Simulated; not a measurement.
Reactions of C$_{2}$H$_{10}$N$_{2}$Si, SMILES `CN[SiH2]CN`.

Computed with an electronic-structure code on PBE0-D4/def2-TZVP structures; ΔE is electronic, products minus reactants. CCSD(T)/CBS adds triple-zeta CCSD(T) − MP2 to the extrapolated MP2 energy (def2 sets, frozen cores). This one scheme is used for every species. Functionals use def2-TZVPP. Elements past krypton have def2 core potentials. For In, Sb outer-core shells are correlated without core-valence functions, which leaves a few kJ/mol of doubt a bond. Each species was taken in one conformer, which may not be the lowest.

```
                                                              reaction  ωB97M-V (kJ/mol)  B2PLYP (kJ/mol)  ωB97X-V (kJ/mol)  CCSD(T)/CBS(def2) (kJ/mol)
              `CN[SiH2]CN` + `[OH][SbH2]` → `NC[O][SbH2]` + `CN[SiH3]`                38               34                34                          39
                     `CN[SiH2]CN` + `N[Si]S` → `CS[Si]N` + `NC[SiH2]N`               -28              -29               -26                         -30
                             `CN[SiH2]CN` + H–F → `CN[SiH2]F` + CH₃NH₂              -168             -178              -169                        -166
                           `CN[SiH2]CN` + `BN` → `BN[SiH2]NC` + CH₃NH₂               -64              -69               -64                         -68
                          `CN[SiH2]CN` + CH₃OH → `CO[SiH2]CN` + CH₃NH₂               -45              -49               -46                         -45
                             `CN[SiH2]CN` + NH₃ → `CN[SiH2]N` + CH₃NH₂               -69              -76               -70                         -70
`CN[SiH2]CN` + `[NH2][InH][Cl]` → `[CH3][In]([NH2])[Cl]` + `NC[SiH2]N`               -69              -74               -65                         -77
                            `CN[SiH2]CN` + HCl → `CN[SiH2]Cl` + CH₃NH₂              -124             -130              -125                        -125
```

Largest T1 diagnostic: 0.014, for `[OH][SbH2]`.

Wall times of runs on species here (2 to 15 atoms): PBE0-D4/def2-TZVPP single point (20 runs), 0.15 to 5.5 s each; wB97X-V/def2-TZVPP single point (20 runs), 0.4 to 13 s each; PBE0-D4/def2-TZVP relaxation (20 runs), 0.65 to 66 s each; PBE0-D4/def2-TZVP vibrational analysis (16 runs), 1.2 s to 3.2 min each. They ran on 2 to 4 threads of various AMD EPYC and Arm Neoverse processors (where recorded). Some hosts were shared, and the program was a development build.
